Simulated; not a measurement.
Total energies of `c1c[se]c(-c2ccc(-c3ccc(-c4ccc(-c5ccc(-c6ccc(-c7ccc(-c8ccc[se]8)[se]7)[se]6)[se]5)[se]4)[se]3)[se]2)c1` from the program at PBE-D4/def2-SVP, gas phase (1 Eh = 27.2114 eV = 2625.5 kJ/mol). The reference geometry is relaxed at r2SCAN-D4/def2-SVP.

| state | geometry | energy (Eh) |
| --- | --- | --- |
| charge 0 singlet | reference | -20435.12272 |
| charge 1 doublet | reference | -20434.92056 |
| charge -1 doublet | reference | -20435.19637 |
| free C atom (triplet) | – | -37.75124 |
| free Se atom (triplet) | – | -2400.83018 |
| free H atom (doublet) | – | -0.49863 |

Single mean-field runs in def2-SVP are fitted with def2-universal-jkfit.

Work out the vertical ionisation energy to the doublet.

E(charge 1 doublet) − E(charge 0 singlet) = -20434.92056 − (-20435.12272) = 0.20216 Eh = 5.50 eV. For comparison, −ε of the highest occupied level is 4.31 eV at this level, 1.19 eV less.

Work out the vertical electron affinity, to the doublet.

E(charge 0 singlet) − E(charge -1 doublet) = -20435.12272 − (-20435.19637) = 0.07365 Eh = 2.00 eV. The basis lacks diffuse functions, which makes affinities too small.

Give the fundamental gap IE − EA, the Mulliken electronegativity (IE + EA)/2 and the hardness (IE − EA)/2.

From the values in Eh: IE − EA = 0.20216 − 0.07365 = 0.12851 Eh = 3.50 eV; (IE + EA)/2 = 3.75 eV; (IE − EA)/2 = 1.75 eV. The HOMO–LUMO gap of the same run is 1.21 eV, 2.29 eV smaller than the fundamental gap.

What is the binding energy per atom against free atoms?

Atoms: 32 × (-37.75124) + 8 × (-2400.83018) + 18 × (-0.49863) = -20423.65646 Eh. Binding: -20423.65646 − (-20435.12272) = 11.46626 Eh = 312.01 eV, or 5.38 eV for each of 58 atoms (no zero-point energy, no counterpoise term).

Run times: 3 timed runs behind this (PBE-D4/def2-SVP single point; inputs of 58 atoms) needed 5.5 to 7 s of wall time each, on one NVIDIA H100 GPU, with 4 threads of AMD EPYC 7R13. Launch command: `dft run in.yaml --threads 4 --pin off --events-out ev --progress --plain --max-ram 46080MiB --backend cuda --devices 0, --max-vram 37GiB`. The hosts and some GPUs were shared with other jobs. The program was a development build.
